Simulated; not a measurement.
The numbers below are computed, except where a source is named.
Species: Lr IV. Configuration: [Rn] 5f14.

Code: a radial shooting solver on a logarithmic mesh with Libxc functionals. Model: Dirac Kohn-Sham, PBE, spin-unpolarised, spherical densities, finite nucleus; Fermi nuclear charge, rms radius 5.95 fm (estimated from 0.836 A^(1/3) + 0.57 fm).

Energy parts (eV):
part                       energy
total                 -1026548.82
kinetic                1351000.37
electron-nucleus      -2735152.41
Hartree                 373760.55
exchange-correlation    -16157.33

Orbitals (lengths in bohr, moments of r in powers of bohr; <r^-3> diverges for s and p1/2; r(max) is where P^2 peaks; r(90%) holds 90 % of the orbital's charge):
| orbital | occ. | eigenvalue (eV) | <1/r> | r(90%) | r(max) | <r^-3> |
|---|---|---|---|---|---|---|
| 1s1/2 | 2 | -153277.0 | 152.6 | 0.0215 | 0.006496 | - |
| 2s1/2 | 2 | -29963.87 | 39.72 | 0.0753 | 0.04045 | - |
| 2p1/2 | 2 | -29066.38 | 39.87 | 0.0643 | 0.02771 | - |
| 2p3/2 | 4 | -22236.28 | 26.01 | 0.0801 | 0.03820 | 53710 |
| 3s1/2 | 2 | -7843.304 | 14.21 | 0.183 | 0.1151 | - |
| 3p1/2 | 2 | -7418.861 | 14.16 | 0.175 | 0.1056 | - |
| 3p3/2 | 4 | -5799.455 | 10.47 | 0.204 | 0.1261 | 14020 |
| 3d3/2 | 4 | -5132.981 | 10.38 | 0.181 | 0.09607 | 2523 |
| 3d5/2 | 6 | -4829.456 | 9.735 | 0.189 | 0.1013 | 1801 |
| 4s1/2 | 2 | -2141.814 | 6.091 | 0.381 | 0.2550 | - |
| 4p1/2 | 2 | -1941.135 | 5.992 | 0.380 | 0.2498 | - |
| 4p3/2 | 4 | -1495.744 | 4.732 | 0.435 | 0.2882 | 3936 |
| 4d3/2 | 4 | -1180.198 | 4.562 | 0.435 | 0.2746 | 681.2 |
| 4d5/2 | 6 | -1102.589 | 4.334 | 0.451 | 0.2850 | 470.8 |
| 4f5/2 | 6 | -686.8233 | 4.103 | 0.440 | 0.2364 | 123.9 |
| 4f7/2 | 8 | -664.8887 | 4.018 | 0.447 | 0.2409 | 114.0 |
| 5s1/2 | 2 | -520.0930 | 2.780 | 0.755 | 0.5157 | - |
| 5p1/2 | 2 | -435.3369 | 2.670 | 0.781 | 0.5244 | - |
| 5p3/2 | 4 | -317.0933 | 2.182 | 0.899 | 0.5998 | 1037 |
| 5d3/2 | 4 | -193.2876 | 1.964 | 0.996 | 0.6308 | 155.5 |
| 5d5/2 | 6 | -175.9854 | 1.870 | 1.04 | 0.6540 | 105.1 |
| 6s1/2 | 2 | -95.8839 | 1.156 | 1.67 | 1.074 | - |
| 6p1/2 | 2 | -69.9399 | 1.034 | 1.87 | 1.156 | - |
| 6p3/2 | 4 | -51.2102 | 0.8263 | 2.25 | 1.375 | 151.4 |
| 5f5/2 | 6 | -38.6809 | 1.372 | 1.53 | 0.7559 | 15.88 |
| 5f7/2 | 8 | -36.0120 | 1.329 | 1.59 | 0.7723 | 14.10 |

The highest occupied level is 5f7/2 at -36.012 eV. For comparison, the ionisation energy in NIST's Atomic Spectra Database is 43.6 eV (semi-empirical). In exact Kohn-Sham theory the highest level is minus the ionisation energy, but local and semilocal functionals leave it too shallow, through self-interaction and a potential that decays too fast; potentials with the right tail come closer. The electron density at the nucleus is 1.574e+07 e/bohr^3. Summed over all electrons, <r^2> = 46.55 bohr^2, which gives a Langevin (diamagnetic) susceptibility term of -36.9 x 10^-6 cm^3/mol.

Cost: the run behind this took 0.26 s (wall time) on one thread (processor not recorded).
